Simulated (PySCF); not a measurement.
Isomers of C5H11NO, from PBE0-D3(BJ)/def2-SVP geometry optimisation, gas phase in PySCF 2.14.0. One conformer each, no zero-point energy, no frequencies.

Question: Which is lowest in electronic energy at this level?
A. `[CH3:1][N:2]1[CH2:3][CH2:4][O:5][CH2:6][CH2:7]1` with C1–N2–C3–C4 177°, N2–C3–C4–O5 56°, C3–C4–O5–C6 -58°, C4–O5–C6–C7 58°: A = 4869, B = 2361, C = 1730 MHz, dipole 1.30 D
B. `[CH3:1][CH2:2][C:3](=[O:4])[N:5]([CH3:6])[CH3:7]` with C1–C2–C3–O4 -1°: A = 4657, B = 1859, C = 1375 MHz, dipole 3.67 D
C. `[CH3:1][CH2:2][CH2:3][CH2:4][C:5]([NH2:6])=[O:7]` with C1–C2–C3–C4 180°, C2–C3–C4–C5 179°, C3–C4–C5–N6 177°, C4–C5–N6–H 0° and 179°: A = 7824, B = 1061, C = 956.2 MHz, dipole 3.62 D
D. `[CH3:1][CH2:2][CH2:3][CH2:4][NH:5][CH:6]=[O:7]` with C1–C2–C3–C4 179°, C2–C3–C4–N5 62°, C3–C4–N5–C6 104°, C4–N5–C6–O7 1°: A = 6767, B = 1070, C = 1062 MHz, dipole 3.78 D

Answer: C. That is `CCCCC(N)=O`, 8.0 kcal/mol below the next.

```tsv
SMILES	mapped SMILES	E (Eh)	relative (kcal/mol)	relative (kJ/mol)	dipole (D)
CCCCC(N)=O	[CH3:1][CH2:2][CH2:3][CH2:4][C:5]([NH2:6])=[O:7]	-326.55224	0.0	0.0	3.62
CCCCNC=O	[CH3:1][CH2:2][CH2:3][CH2:4][NH:5][CH:6]=[O:7]	-326.53956	8.0	33.3	3.78
CCC(=O)N(C)C	[CH3:1][CH2:2][C:3](=[O:4])[N:5]([CH3:6])[CH3:7]	-326.53672	9.7	40.7	3.67
CN1CCOCC1	[CH3:1][N:2]1[CH2:3][CH2:4][O:5][CH2:6][CH2:7]1	-326.50230	31.3	131.1	1.30
```

As drawn, the lowest has a C=O bond, an N–H bond and a C(=O)–N unit, which the highest lacks.

Time and hardware: 4 timed runs behind this (PBE0-D3(BJ)/def2-SVP geometry optimisation; inputs of 18 atoms) took 50 to 83 s of wall time each, on one thread of Arm Neoverse V1 or Intel Xeon Platinum 8488C (where recorded). Some hosts were shared with other jobs.
